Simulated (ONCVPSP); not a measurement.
**Pseudopotential generation for nickel (Ni): ONCV, BLYP, scalar-relativistic.**

Input for ONCVPSP 4.0.1:

```
# ATOM AND REFERENCE CONFIGURATION
# atsym  z   nc   nv     iexc    psfile
  Ni 28.00    3    5  -106131      upf
#
#   n    l    f
    1    0    2.00
    2    0    2.00
    2    1    6.00
    3    0    2.00
    3    1    6.00
    3    2    8.00
    4    0    1.50
    4    1    0.50
#
# PSEUDOPOTENTIAL AND OPTIMIZATION
# lmax
    2
#
#   l,   rc,      ep,       ncon, nbas, qcut
    0    1.20    0.00    4    8   10.90
    1    1.30    0.00    4    7    9.90
    2    1.05    0.00    5    9   12.50
#
# LOCAL POTENTIAL
# lloc, lpopt,  rc(5),   dvloc0
    4    5    0.85    0.00
#
# VANDERBILT-KLEINMAN-BYLANDER PROJECTORs
# l, nproj, debl
    0    2    2.70
    1    2    1.30
    2    1    1.40
#
# MODEL CORE CHARGE
# icmod, fcfact, rcfact
    2    0.40    0.75
#
# LOG DERIVATIVE ANALYSIS
# epsh1, epsh2, depsh
   -6.00    5.00    0.04
#
# OUTPUT GRID
# rlmax, drl
    6.00    0.01
#
# TEST CONFIGURATIONS
# ncnf
    4
# nvcnf
#   n    l    f
    5
    3    0    2.00
    3    1    6.00
    3    2    8.00
    4    0    2.00
    4    1    0.00
#
    5
    3    0    2.00
    3    1    6.00
    3    2    8.00
    4    0    1.00
    4    1    0.00
#
    5
    3    0    2.00
    3    1    6.00
    3    2    8.00
    4    0    0.00
    4    1    0.00
#
    5
    3    0    2.00
    3    1    6.00
    3    2    8.00
    4    0    1.00
    4    1    1.00
#
```

Command:

```bash
oncvpsp.x < Ni.dat > Ni.out
```

Resulting log (shortened: citation, most of the input echo, consistency checks and plot data are left out):

```
ONCVPSP  (Optimized Norm-Conservinng Vanderbilt PSeudopotential)
scalar-relativistic version 4.0.1

#   n    l    f        energy (Ha)
    1    0    2.00    -3.0192312E+02
    2    0    2.00    -3.6122864E+01
    2    1    6.00    -3.1091312E+01
    3    0    2.00    -4.1093900E+00
    3    1    6.00    -2.6548278E+00
    3    2    8.00    -3.6034812E-01
    4    0    1.50    -2.3090342E-01
    4    1    0.50    -6.1171865E-02

Reference configufation results
  iterations    42
  all-electron total energy (Ha)   -1.52080424D+03

Begin loop to  construct optimized pseudo wave functions
and semi-local pseudopoentials for all angular momenta

Calculating optimized projector #   1

 for l=   0

    Fraction of norm inside rc  0.936410
    Optimizing pswf for qcut=  10.90 a_B^-1,  ecut=  59.44 Ha
    Residual kinetic energy error=  7.40D-07 Ha

    Energy error per electron        Cutoff
         Ha          eV             Ha
         0.01000     0.27211       29.26
         0.00100     0.02721       39.70
         0.00010     0.00272       47.21
         0.00001     0.00027       53.04

Calculating optimized projector #   2

 for l=   0

    Fraction of norm inside rc  0.037221
    Optimizing pswf for qcut=  10.90 a_B^-1,  ecut=  59.44 Ha
    Residual kinetic energy error=  5.86D-07 Ha

    Energy error per electron        Cutoff
         Ha          eV             Ha
         0.01000     0.27211       10.12
         0.00100     0.02721       33.56
         0.00010     0.00272       43.92
         0.00001     0.00027       51.43

Calculating optimized projector #   1

 for l=   1

    Fraction of norm inside rc  0.932824
    Optimizing pswf for qcut=   9.89 a_B^-1,  ecut=  48.95 Ha
    Residual kinetic energy error=  8.78D-06 Ha

    Energy error per electron        Cutoff
         Ha          eV             Ha
         0.01000     0.27211       30.41
         0.00100     0.02721       37.51
         0.00010     0.00272       43.35
         0.00001     0.00027       48.96

Calculating optimized projector #   2

 for l=   1

    Fraction of norm inside rc  0.015190
    Optimizing pswf for qcut=   9.89 a_B^-1,  ecut=  48.95 Ha
    Residual kinetic energy error=  6.28D-07 Ha

    Energy error per electron        Cutoff
         Ha          eV             Ha
         0.01000     0.27211       17.88
         0.00100     0.02721       27.70
         0.00010     0.00272       35.98
         0.00001     0.00027       42.53

Calculating optimized projector #   1

 for l=   2

    Fraction of norm inside rc  0.636545
    Optimizing pswf for qcut=  12.51 a_B^-1,  ecut=  78.27 Ha
    Residual kinetic energy error=  1.30D-03 Ha

    Energy error per electron        Cutoff
         Ha          eV             Ha
         0.01000     0.27211       66.18
         0.00100     0.02721       82.00
         0.00010     0.00272      246.13
         0.00001     0.00027      281.80

Construct Vanderbilt / Kleinmman-Bylander projectors

B matrix Hermiticity error, ll=   0
   1   2    4.3027E-04

  Orthonormal projector coefficients  1.6676E+01  2.7266E+00

B matrix Hermiticity error, ll=   1
   1   2    1.5995E-04

  Orthonormal projector coefficients  8.7226E+00  1.7485E+00

Model core correction analysis
  based on d2Exc/dn_idn_j

d2excae - all-electron derivatives

   -4.278004D-02   -3.963838D-02   -2.885535D-02   -2.256126D-03
   -7.875591D-04
   -3.963851D-02   -3.792593D-02   -2.833366D-02   -2.692494D-03
   -9.191433D-04
   -2.885567D-02   -2.833387D-02   -2.573764D-02   -6.728766D-03
   -2.769834D-03
   -2.256054D-03   -2.692315D-03   -6.727778D-03   -2.769714D-02
   -2.075281D-02
   -7.875626D-04   -9.191236D-04   -2.769136D-03   -2.074303D-02
   -2.576392D-02

d2excps - pseudofunction derivatives with no core correction

   -4.684015D-02   -4.065703D-02   -3.151527D-02   -2.670652D-03
   -8.701120D-04
   -4.065751D-02   -3.882180D-02   -3.141496D-02   -2.778546D-03
   -9.539894D-04
   -3.151578D-02   -3.141514D-02   -2.783106D-02   -6.832204D-03
   -2.835908D-03
   -2.670538D-03   -2.778371D-03   -6.831219D-03   -2.772684D-02
   -2.075671D-02
   -8.701302D-04   -9.539714D-04   -2.835212D-03   -2.074693D-02
   -2.576487D-02

rms 2nd derivative error    1.513816E-03

amplitude prefactor, scale prefactor
    9.9367    1.2036

d2excps - pseudofunction derivatives with core correction

   -3.867877D-02   -3.756126D-02   -3.033168D-02   -2.105978D-03
   -7.698413D-04
   -3.756125D-02   -3.731871D-02   -3.074733D-02   -2.559605D-03
   -9.042037D-04
   -3.033184D-02   -3.074749D-02   -2.748222D-02   -6.745120D-03
   -2.812861D-03
   -2.105894D-03   -2.559421D-03   -6.744134D-03   -2.768786D-02
   -2.074967D-02
   -7.698408D-04   -9.041833D-04   -2.812165D-03   -2.073988D-02
   -2.576324D-02

rms 2nd derivative error    1.341014E-03

Pseudoatom total energy -169.307740

Diagnostic tests using Vanderbilt-Kleinman-Bylander pseudopotentials
  1 or more projectors used as specified by nproj input data

   l    rcore       rmatch      e in        delta e   norm test  slope test

   0   1.2063078   1.2429339  -4.1093900   0.0000063   1.0002162   1.0002045
   0   1.2063078   1.2429339  -0.2309034   0.0000072   1.0000553   1.0000450

   1   1.3038628   1.3434509  -2.6548278   0.0000574   1.0001463   1.0001647
   1   1.3038628   1.3434509  -0.0611719   0.0000050   1.0001148   1.0000653

   2   1.0512465   1.0831647  -0.3603481  -0.0000014   1.0000012   1.0000112

 Testing for bound ghosts
   n   l    E NL Schr. Eq   E Basis Diag.   E Cutoff

   1   0       -4.109384       -4.109381    181.39
   2   0       -0.230896       -0.049274    181.39

   2   1       -2.654770       -2.654762    131.68
   3   1       -0.061167        0.198322    131.68

   3   2       -0.360350       -0.345402    311.49

 Testing for highly-localized positive-energy ghosts
       l    <radius>/rc     E Basis Diag.   E Cutoff

Test configuration 0

   n   l     f        eae           eps        diff
   1   0  2.0000 -301.92312221
   2   0  2.0000  -36.12286445
   2   1  6.0000  -31.09131161
   3   0  2.0000   -4.10938999   -4.10938367    6.32D-06
   3   1  6.0000   -2.65482780   -2.65477042    5.74D-05
   3   2  8.0000   -0.36034812   -0.36034955   -1.43D-06
   4   0  1.5000   -0.23090342   -0.23089618    7.24D-06
   4   1  0.5000   -0.06117186   -0.06116688    4.99D-06

    Total energies and differences
      AE_ref= -1.52080424D+03  AE_tst= -1.52080424D+03  dif=  0.00D+00
      PS_ref= -1.69307740D+02  PS_tst= -1.69307740D+02  dif= -5.68D-14
      PSP excitation error=  5.68D-14

Test configuration 1

   n   l     f        eae           eps        diff
   1   0  2.0000 -301.88437424
   2   0  2.0000  -36.08602344
   2   1  6.0000  -31.05435045
   3   0  2.0000   -4.07087024   -4.07086104    9.21D-06
   3   1  6.0000   -2.61621750   -2.61617637    4.11D-05
   3   2  8.0000   -0.32261921   -0.32259142    2.78D-05
   4   0  2.0000   -0.20583081   -0.20582967    1.14D-06

    Total energies and differences
      AE_ref= -1.52080424D+03  AE_tst= -1.52088714D+03  dif= -8.29D-02
      PS_ref= -1.69307740D+02  PS_tst= -1.69390648D+02  dif= -8.29D-02
      PSP excitation error=  8.37D-06

Test configuration 2

   n   l     f        eae           eps        diff
   1   0  2.0000 -302.22353144
   2   0  2.0000  -36.41802822
   2   1  6.0000  -31.38695781
   3   0  2.0000   -4.40787340   -4.40772293    1.50D-04
   3   1  6.0000   -2.95362269   -2.95344581    1.77D-04
   3   2  8.0000   -0.65729324   -0.65735134   -5.81D-05
   4   0  1.0000   -0.48842783   -0.48839039    3.74D-05

    Total energies and differences
      AE_ref= -1.52080424D+03  AE_tst= -1.52054357D+03  dif=  2.61D-01
      PS_ref= -1.69307740D+02  PS_tst= -1.69047053D+02  dif=  2.61D-01
      PSP excitation error= -1.09D-05

Test configuration 3

psatom: WARNING lschvkbb convergence error n,l,iter=   3   1   5
ea(ii),et,emin,emax -7.217864E-02 -7.939650E-02 -7.939650E-02 -7.939650E-02
run_config: WARNING for fully non-local PS atom, stg. 1
 WARNING no output for configuration 4

Test configuration 4

   n   l     f        eae           eps        diff
   1   0  2.0000 -301.95757023
   2   0  2.0000  -36.15548582
   2   1  6.0000  -31.12403578
   3   0  2.0000   -4.14365023   -4.14366710   -1.69D-05
   3   1  6.0000   -2.68915435   -2.68909241    6.19D-05
   3   2  8.0000   -0.39374211   -0.39377662   -3.45D-05
   4   0  1.0000   -0.25221268   -0.25220041    1.23D-05
   4   1  1.0000   -0.07534064   -0.07533355    7.08D-06

    Total energies and differences
      AE_ref= -1.52080424D+03  AE_tst= -1.52071756D+03  dif=  8.67D-02
      PS_ref= -1.69307740D+02  PS_tst= -1.69221053D+02  dif=  8.67D-02
      PSP excitation error= -6.25D-06
```

The run took about 4.4 s on one core of a shared server CPU.
